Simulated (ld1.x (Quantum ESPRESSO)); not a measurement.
**Pseudopotential generation for plutonium: PAW, LDA (PZ), scalar-relativistic.**

```json
{
 "Element": "plutonium (Pu)",
 "Generator": "ld1.x (Quantum ESPRESSO) 7.5",
 "Type": "PAW",
 "Functional": "LDA (PZ)",
 "Relativity": "scalar-relativistic",
 "Frozen core": "[Xe] 4f14",
 "Valence charge": "26",
 "Reference configuration": "5d10 5f5 6s2 6p6 6d0 7s0 7p0 (charge +3)",
 "Partial waves": "6s (bound): rcut 1.80, rcutus 2.45 bohr; 7s (bound, empty): rcut 1.80, rcutus 2.45 bohr; 6p (bound): rcut 3.05, rcutus 3.45 bohr; 7p (bound, empty): rcut 3.05, rcutus 3.45 bohr; 5d (bound): rcut 1.65, rcutus 1.75 bohr; 6d (bound, empty): rcut 1.65, rcutus 1.75 bohr; 5f (bound): rcut 1.05, rcutus 1.35 bohr; 5f channel at -1.75 Ry: rcut 1.05, rcutus 1.35 bohr",
 "Local potential": "all-electron potential smoothed inside 3.00 bohr (lloc = -1)",
 "Core correction": "Bessel-smoothed model core, default radius (core density twice the valence density)",
 "Augmentation charge": "PSQ, inside the norm-conserving radii"
}
```

All-electron outer shells of the reference configuration (LDA (PZ), scalar-relativistic, ld1.x):

| shell | level (eV) | outermost node (bohr) | outermost maximum (bohr) |
| --- | --- | --- | --- |
| 5s | -365.43 | 0.36 | 0.61 |
| 5p | -250.82 | 0.39 | 0.67 |
| 5d | -133.68 | 0.41 | 0.76 |
| 6s | -75.71 | 0.75 | 1.28 |
| 6p | -47.96 | 0.85 | 1.54 |
| 5f | -28.59 | 0.42 | 0.98 |
| 6d | -22.98 | 1.02 | 2.13 |
| 7s | -22.70 | 1.64 | 2.91 |
| 7p | -16.19 | 2.01 | 3.60 |

Results:

```json
{"Configuration tests": "test run stopped at test 1 of 9 (negative rho)", "Lowest eigenvalue of the overlap operator": "-0.36 (s channel); it is negative, so in a basis up to 400 Ry S is not positive definite and the file is unfit for use", "Density cutoff estimated by the generator": "524 Ry"}
```

The ghost test of this file was not conclusive. Its overlap operator is not positive definite in a basis up to 400 Ry (lowest eigenvalue s -0.36), so the file is unfit for use: the generalised eigenproblem breaks down once the basis is large enough, and its test numbers describe a broken file.

Generation and tests took about 1.3 s on one core of a shared server CPU.
